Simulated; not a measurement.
Nudged elastic band run: CH8FN3SSi

Input file:

```yaml
crystal:
  periodic: [false, false, false]
  atoms:
    - { symbol: "N", position_ang: [-2.486836, 0.137359, 0.389594] }
    - { symbol: Si, position_ang: [-1.080814, 0.185037, 1.463205] }
    - { symbol: "N", position_ang: [0.428011, -0.410051, 0.747077] }
    - { symbol: C, position_ang: [1.007255, 0.326823, -0.391301] }
    - { symbol: "N", position_ang: [2.107186, -0.551167, -0.943952] }
    - { symbol: F, position_ang: [1.470252, 1.56092, 0.07622] }
    - { symbol: S, position_ang: [-0.144679, 0.717226, -1.834357] }
    - { symbol: H, position_ang: [-2.164965, 0.507776, -0.542513] }
    - { symbol: H, position_ang: [-2.731746, -0.861502, 0.184967] }
    - { symbol: H, position_ang: [-1.345201, -0.642338, 2.615793] }
    - { symbol: H, position_ang: [-0.833013, 1.562438, 1.812573] }
    - { symbol: H, position_ang: [0.439478, -1.423601, 0.504927] }
    - { symbol: H, position_ang: [2.785848, -0.658362, -0.141611] }
    - { symbol: H, position_ang: [2.63195, 0.058593, -1.62758] }
    - { symbol: H, position_ang: [-0.104525, -0.56005, -2.283941] }
basis:
  gaussian: { orbitals: STO-3G }
hamiltonian:
  xc: pbe0
  dispersion: d4
neb:
  order_check: false
  images: 9
  f_tol: 0.2
  max_iterations: 16
  final_atoms:
    - { symbol: "N", position_ang: [-2.16859512, -0.26538689, 0.41186463] }
    - { symbol: Si, position_ang: [-1.13668662, 0.98022732, 1.49583756] }
    - { symbol: "N", position_ang: [0.16402379, -0.15609235, 0.65842207] }
    - { symbol: C, position_ang: [1.07763473, 0.46329142, -0.34696538] }
    - { symbol: "N", position_ang: [1.85077083, -0.63738196, -1.05259895] }
    - { symbol: F, position_ang: [1.95597882, 1.36473583, 0.27530234] }
    - { symbol: S, position_ang: [0.08357556, 1.36325357, -1.62605432] }
    - { symbol: H, position_ang: [-2.63178876, 0.11259338, -0.44380078] }
    - { symbol: H, position_ang: [-2.82697753, -0.95060597, 0.84437293] }
    - { symbol: H, position_ang: [-1.21562167, 0.00691773, 2.61666585] }
    - { symbol: H, position_ang: [-1.08837239, -0.64629491, 0.2172398] }
    - { symbol: H, position_ang: [0.75925532, -0.73233627, 1.30367897] }
    - { symbol: H, position_ang: [2.37270321, -1.13966825, -0.28145461] }
    - { symbol: H, position_ang: [2.62950555, -0.13075726, -1.55881273] }
    - { symbol: H, position_ang: [0.15279529, 0.31660562, -2.48459639] }
  initial_path:
    images:
      - { positions_ang: [[-2.486836, 0.137359, 0.389594], [-1.080814, 0.185037, 1.463205], [0.428011, -0.410051, 0.747077], [1.007255, 0.326823, -0.391301], [2.107186, -0.551167, -0.943952], [1.470252, 1.56092, 0.07622], [-0.144679, 0.717226, -1.834357], [-2.164965, 0.507776, -0.542513], [-2.731746, -0.861502, 0.184967], [-1.345201, -0.642338, 2.615793], [-0.833013, 1.562438, 1.812573], [0.439478, -1.423601, 0.504927], [2.785848, -0.658362, -0.141611], [2.63195, 0.058593, -1.62758], [-0.104525, -0.56005, -2.283941]] }
      - { positions_ang: [[-2.49263654, 0.01219462, 0.4974138], [-1.10677563, 0.25137646, 1.40548827], [0.30285801, -0.36447813, 0.60778216], [1.03069199, 0.34595215, -0.38792897], [2.05400258, -0.57888166, -0.92667483], [1.52228739, 1.43686405, 0.19608732], [0.06339484, 0.89569763, -1.8016774], [-2.2883408, 0.33802619, -0.44764005], [-2.64833581, -0.9695203, 0.36742182], [-1.21552463, -0.45717012, 2.60444673], [-0.8644749, 1.42302194, 1.43419807], [0.37565059, -1.35648113, 0.48882145], [2.67840227, -0.73293939, -0.11895765], [2.61953799, -0.00115894, -1.57194841], [-0.05253635, -0.29340236, -2.31773129]] }
      - { positions_ang: [[-2.49843708, -0.11296977, 0.60523361], [-1.13273725, 0.31771591, 1.34777153], [0.17770502, -0.31890526, 0.46848732], [1.05412897, 0.36508129, -0.38455693], [2.00081916, -0.60659632, -0.90939767], [1.57432278, 1.3128081, 0.31595463], [0.27146868, 1.07416927, -1.76899781], [-2.4117166, 0.16827637, -0.3527671], [-2.56492563, -1.0775386, 0.54987663], [-1.08584826, -0.27200223, 2.59310045], [-0.8959368, 1.28360587, 1.05582314], [0.31182318, -1.28936125, 0.47271589], [2.57095654, -0.80751678, -0.09630429], [2.60712599, -0.06091089, -1.51631682], [-0.0005477, -0.02675472, -2.35152158]] }
      - { positions_ang: [[-2.50423762, -0.23813415, 0.71305341], [-1.15869888, 0.38405537, 1.2900548], [0.05255203, -0.27333238, 0.32919248], [1.07756596, 0.38421044, -0.3811849], [1.94763573, -0.63431098, -0.8921205], [1.62635817, 1.18875215, 0.43582195], [0.47954253, 1.2526409, -1.73631821], [-2.5350924, -0.00147344, -0.25789416], [-2.48151544, -1.1855569, 0.73233145], [-0.95617188, -0.08683435, 2.58175418], [-0.9273987, 1.14418981, 0.67744822], [0.24799576, -1.22224138, 0.45661034], [2.46351081, -0.88209418, -0.07365094], [2.59471398, -0.12066283, -1.46068523], [0.05144095, 0.23989292, -2.38531187]] }
      - { positions_ang: [[-2.51003816, -0.36329854, 0.82087321], [-1.18466051, 0.45039483, 1.23233807], [-0.07260096, -0.22775951, 0.18989764], [1.10100294, 0.40333959, -0.37781287], [1.89445231, -0.66202563, -0.87484334], [1.67839356, 1.06469619, 0.55568926], [0.68761637, 1.43111253, -1.70363862], [-2.65846819, -0.17122325, -0.16302121], [-2.39810526, -1.2935752, 0.91478626], [-0.82649551, 0.09833353, 2.5704079], [-0.9588606, 1.00477375, 0.29907329], [0.18416835, -1.15512151, 0.44050478], [2.35606508, -0.95667157, -0.05099758], [2.58230197, -0.18041477, -1.40505365], [0.1034296, 0.50654056, -2.41910216]] }
      - { positions_ang: [[-2.5158387, -0.48846292, 0.92869302], [-1.21062213, 0.51673428, 1.17462133], [-0.19775395, -0.18218664, 0.05060279], [1.12443993, 0.42246874, -0.37444083], [1.84126889, -0.68974029, -0.85756617], [1.73042895, 0.94064024, 0.67555658], [0.89569021, 1.60958417, -1.67095902], [-2.78184399, -0.34097307, -0.06814826], [-2.31469507, -1.4015935, 1.09724108], [-0.69681914, 0.28350142, 2.55906163], [-0.9903225, 0.86535769, -0.07930164], [0.12034094, -1.08800164, 0.42439923], [2.24861936, -1.03124896, -0.02834423], [2.56988997, -0.24016671, -1.34942206], [0.15541825, 0.7731882, -2.45289244]] }
      - { positions_ang: [[-2.44638999, -0.44384771, 0.82532734], [-1.19583503, 0.60943289, 1.23886458], [-0.1253984, -0.17696778, 0.17216665], [1.11507889, 0.43063327, -0.36894574], [1.84316928, -0.67926863, -0.89657273], [1.77553893, 1.02545936, 0.59550573], [0.73326728, 1.56031805, -1.66197808], [-2.75183295, -0.25025978, -0.14327877], [-2.41715156, -1.311396, 1.04666745], [-0.80057965, 0.22818468, 2.57058247], [-1.00993247, 0.56302717, -0.01999335], [0.24812382, -1.01686856, 0.60025518], [2.27343613, -1.05293282, -0.0789663], [2.58181308, -0.21828482, -1.39130019], [0.15489366, 0.68187168, -2.45923323]] }
      - { positions_ang: [[-2.37694127, -0.39923251, 0.72196166], [-1.18104793, 0.7021315, 1.30310782], [-0.05304286, -0.17174892, 0.2937305], [1.10571785, 0.43879781, -0.36345065], [1.84506967, -0.66879696, -0.93557928], [1.8206489, 1.11027848, 0.51545488], [0.57084435, 1.51105193, -1.65299714], [-2.7218219, -0.15954649, -0.21840927], [-2.51960805, -1.22119849, 0.99609382], [-0.90434015, 0.17286794, 2.58210332], [-1.02954245, 0.26069665, 0.03931494], [0.37590669, -0.94573549, 0.77611113], [2.2982529, -1.07461667, -0.12958838], [2.5937362, -0.19640293, -1.43317833], [0.15436906, 0.59055516, -2.46557402]] }
      - { positions_ang: [[-2.30749255, -0.3546173, 0.61859599], [-1.16626082, 0.7948301, 1.36735107], [0.01931269, -0.16653007, 0.41529436], [1.09635681, 0.44696235, -0.35795556], [1.84697006, -0.65832529, -0.97458584], [1.86575887, 1.19509759, 0.43540403], [0.40842142, 1.46178581, -1.6440162], [-2.69181086, -0.0688332, -0.29353977], [-2.62206455, -1.13100098, 0.94552019], [-1.00810066, 0.1175512, 2.59362416], [-1.04915243, -0.04163387, 0.09862322], [0.50368957, -0.87460242, 0.95196707], [2.32306967, -1.09630053, -0.18021045], [2.60565931, -0.17452104, -1.47505646], [0.15384447, 0.49923865, -2.47191481]] }
      - { positions_ang: [[-2.23804384, -0.3100021, 0.51523031], [-1.15147372, 0.88752871, 1.43159432], [0.09166824, -0.16131121, 0.53685821], [1.08699577, 0.45512688, -0.35246047], [1.84887044, -0.64785363, -1.01359239], [1.91086884, 1.27991671, 0.35535319], [0.24599849, 1.41251969, -1.63503526], [-2.66179981, 0.02188009, -0.36867028], [-2.72452104, -1.04080347, 0.89494656], [-1.11186117, 0.06223446, 2.60514501], [-1.06876241, -0.34396439, 0.15793151], [0.63147244, -0.80346935, 1.12782302], [2.34788644, -1.11798439, -0.23083253], [2.61758243, -0.15263915, -1.51693459], [0.15331988, 0.40792213, -2.4782556]] }
      - { positions_ang: [[-2.16859512, -0.26538689, 0.41186463], [-1.13668662, 0.98022732, 1.49583756], [0.16402379, -0.15609235, 0.65842207], [1.07763473, 0.46329142, -0.34696538], [1.85077083, -0.63738196, -1.05259895], [1.95597882, 1.36473583, 0.27530234], [0.08357556, 1.36325357, -1.62605432], [-2.63178876, 0.11259338, -0.44380078], [-2.82697753, -0.95060597, 0.84437293], [-1.21562167, 0.00691773, 2.61666585], [-1.08837239, -0.64629491, 0.2172398], [0.75925532, -0.73233627, 1.30367897], [2.37270321, -1.13966825, -0.28145461], [2.62950555, -0.13075726, -1.55881273], [0.15279529, 0.31660562, -2.48459639]] }
```

Run as:

```bash
$ dft run input.yaml --threads 1 --pin off --max-ram 2048MiB --backend cpu --events-out ev --progress --plain --runs-dir out
```

Output, in part (warnings, iteration lines):

```
NEB end point (image 0): max|allowed force component| = 1.616e-2 eV/Å (the criterion of neb.relax_end_points is 4.000e-2)
NEB end point (image 10): max|allowed force component| = 1.659e-2 eV/Å (the criterion of neb.relax_end_points is 4.000e-2)
NEB iter   1: max|band force component| = 2.599e1 eV/Å  barrier→ = 9.3070 eV  barrier← = 7.8359 eV  Δτ_max = 0.1994 Å  (245 SCF iters)
NEB iter   2: max|band force component| = 9.005e0 eV/Å  barrier→ = 5.1604 eV  barrier← = 3.6893 eV  Δτ_max = 0.1995 Å  (235 SCF iters)
NEB iter   3: max|band force component| = 4.422e0 eV/Å  barrier→ = 4.5503 eV  barrier← = 3.0792 eV  Δτ_max = 0.2000 Å  (236 SCF iters)
NEB iter   4: max|band force component| = 1.814e0 eV/Å  barrier→ = 4.2268 eV  barrier← = 2.7556 eV  Δτ_max = 0.1998 Å  (236 SCF iters)
NEB iter   5: max|band force component| = 1.396e0 eV/Å  barrier→ = 4.0685 eV  barrier← = 2.5973 eV  Δτ_max = 0.1972 Å  (228 SCF iters)
NEB iter   6: max|band force component| = 1.084e0 eV/Å  barrier→ = 4.0920 eV  barrier← = 2.6209 eV  Δτ_max = 0.1993 Å  (227 SCF iters)
NEB iter   7: max|band force component| = 2.681e0 eV/Å  barrier→ = 3.9951 eV  barrier← = 2.5239 eV  Δτ_max = 0.0991 Å  (231 SCF iters)
NEB iter   8: max|band force component| = 1.304e0 eV/Å  barrier→ = 3.6822 eV  barrier← = 2.2110 eV  Δτ_max = 0.1944 Å  (231 SCF iters)
NEB iter   9: max|band force component| = 8.346e0 eV/Å  barrier→ = 3.6160 eV  barrier← = 2.1448 eV  Δτ_max = 0.0964 Å  (231 SCF iters)
NEB iter  10: max|band force component| = 2.331e0 eV/Å  barrier→ = 3.0184 eV  barrier← = 1.5473 eV  Δτ_max = 0.1942 Å  (225 SCF iters)
NEB iter  11: max|band force component| = 1.982e0 eV/Å  barrier→ = 2.6466 eV  barrier← = 1.1755 eV  Δτ_max = 0.1955 Å  (237 SCF iters)
NEB iter  12: max|band force component| = 1.032e0 eV/Å  barrier→ = 2.4810 eV  barrier← = 1.0098 eV  Δτ_max = 0.1947 Å  (234 SCF iters)
NEB iter  13: max|band force component| = 6.641e-1 eV/Å  barrier→ = 2.4075 eV  barrier← = 0.9363 eV  Δτ_max = 0.1957 Å  (230 SCF iters)
NEB iter  14: max|band force component| = 4.267e-1 eV/Å  barrier→ = 2.2907 eV  barrier← = 0.8196 eV  CI = image 6  Δτ_max = 0.1993 Å  (228 SCF iters)
NEB iter  15: max|band force component| = 1.466e0 eV/Å  barrier→ = 2.6424 eV  barrier← = 1.1712 eV  CI = image 6  Δτ_max = 0.0976 Å  (231 SCF iters)
NEB iter  16: max|band force component| = 1.438e0 eV/Å  barrier→ = 2.7517 eV  barrier← = 1.2805 eV  CI = image 6  Δτ_max = 0.1966 Å  (227 SCF iters)
Error: NEB band did not converge after 16 iterations: max|band force component| = 1.44e0 eV/Å (threshold 2.0e-1); raise `neb.max_iterations` in a new run, which can start from the last band evaluated (`neb.initial_path`, with `crystal.atoms` and `neb.final_atoms` set to its first and last images), …
```

It did not converge within its limit. The band didn't meet its force threshold, so its energies are provisional: the largest band force was still 1.44 eV/Å, and over the last iterations the top moved between 2.29 and 2.75 eV. The orbitals stay closed-shell, which can raise the energy where a bond breaks towards radicals; this wasn't checked here. Limits of this set-up: minimal basis.

Final band (atoms are numbered from 1 in the order of the input):

```tsv
image	path coordinate (Å)	energy (eV)	Si2–H11 (Å)	N1–H11 (Å)
0	0.00	0.00	1.44	2.61
1	1.27	0.06	1.44	2.60
2	2.55	0.15	1.44	2.62
3	3.82	0.17	1.44	2.62
4	5.09	0.24	1.44	2.62
5	6.37	1.27	1.46	2.67
6	7.64	2.75	2.04	2.87
7	9.10	2.14	2.61	2.86
8	10.55	2.19	2.36	2.10
9	11.99	1.59	2.08	1.16
10	13.42	1.47	2.07	1.16
```

Time of the run: 11 min on 1 thread of Arm Neoverse V1, on a shared host, peak memory 0.15 GiB.
